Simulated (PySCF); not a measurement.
Some computed properties have been withheld. Give your best values.

Compound: Zr(OH)2(OMe)2, C₂H₈O₄Zr (singlet state).
SMILES: `C[O][Zr]([OH])([OH])[O]C`

```tsv
property	level	value
rotational constants A, B, C	PBE0-D3(BJ)/def2-SVP	?
dipole moment	PBE0/def2-SVPD	0.15 D
HOMO energy	PBE0/def2-SVPD	?
LUMO energy	PBE0/def2-SVPD	-0.07 eV
lowest singlet excitation	TDDFT PBE0/def2-SVPD	6.57 eV (189 nm, f = 0.000)
lowest triplet excitation (Tamm–Dancoff)	TDA PBE0/def2-SVPD	6.46 eV
static isotropic polarisability	PBE0/def2-SVPD	?
vertical ionisation energy	ΔSCF PBE0/def2-SVPD	9.42 eV
13C chemical shifts (computed TMS as zero) by class	GIAO KT2/pcSseg-1 (def2-TZVP on Zr)	?
1H chemical shifts (computed TMS as zero) by class	GIAO KT2/pcSseg-1 (def2-TZVP on Zr)	?
```

The electronic properties come from PySCF, for the isolated species, density fitting. Isolated species at its PBE0-D3(BJ)/def2-SVP geometry, gas phase. Atoms past krypton carry effective core potentials; spin–orbit coupling is left out. Atoms bound to Zr lack the heavy atom's spin–orbit term in their shielding, so their NMR values are less reliable.

**Question.** Give the rotational constants A, B, C.

**Answer.** 1.798, 1.254, 1.020 GHz.

**Question.** What is the HOMO energy?

**Answer.** -7.69 eV.

**Question.** Give the static isotropic polarisability.

**Answer.** 85.5 au.

**Question.** What are the 13C chemical shifts (computed TMS as zero) by class?

**Answer.** 63.7 (2 C) ppm.

**Question.** The 1H chemical shifts (computed TMS as zero) by class?

**Answer.** 4.18 (6 H), 2.22 (2 H) ppm.

The ΔSCF ionisation energy exceeds −ε(HOMO) by 1.73 eV with PBE0. No computed singlet falls in the visible range (750 to 380 nm, 1.65 to 3.26 eV); S1 lies 3.31 eV above its blue end. With B = h/(8π²I), that is 505.379 GHz u Å² over I, the principal moments of inertia are 281.1, 402.9 and 495.4 u Å² (most abundant isotopes).

Wall-clock times with 15 atoms in the input: KT2/pcSseg-1 Zr:def2-TZVP NMR shielding, 80 s; TDDFT PBE0/def2-SVPD, 6.5 min; PBE0-D3(BJ)/def2-SVP geometry optimisation, 9.8 min. They ran on one thread of AMD EPYC. Each time covers all that its run computed. The hosts were shared with other jobs, which can slow a run.
